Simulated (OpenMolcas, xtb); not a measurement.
# How methods differ on CH4F2NSi (SMILES [CH2][Si](N)(F)F)

CH4F2NSi: 9 atoms, total charge 0, spin state doublet. SMILES: `[CH2][Si](N)(F)F`. Geometry: relaxed at PBE0-D4/def2-TZVP. This is one conformer, not always the lowest.

Quantity: the vertical energy of the quartet above the doublet, in eV. The values are calculated.

| level | kind | program | value (eV) | CPU time (all runs) |
| --- | --- | --- | --- | --- |
| GFN0-xTB | semi-empirical | xtb | 6.87 | — |
| UHF/def2-SVP | Hartree–Fock | OpenMolcas | 6.89 | 23 s |
| USVWN5/def2-SVP | LDA | OpenMolcas | 7.19 | 65 s |
| U-revPBE/def2-SVP | GGA | OpenMolcas | 7.01 | 1.7 min |
| UPBE/def2-SVP | GGA | OpenMolcas | 7.01 | 1.7 min |
| UTPSS/def2-SVP | meta-GGA | OpenMolcas | 7.06 | 2.4 min |
| UB3LYP/def2-SVP | global hybrid | OpenMolcas | 7.16 | 98 s |

The values span 6.87 to 7.19 eV. The xTB rows lack spin polarisation, so open shells miss the exchange term that lowers them. Times are those of the runs behind each value, whatever else they computed, on shared processors of several kinds: orders of magnitude only.
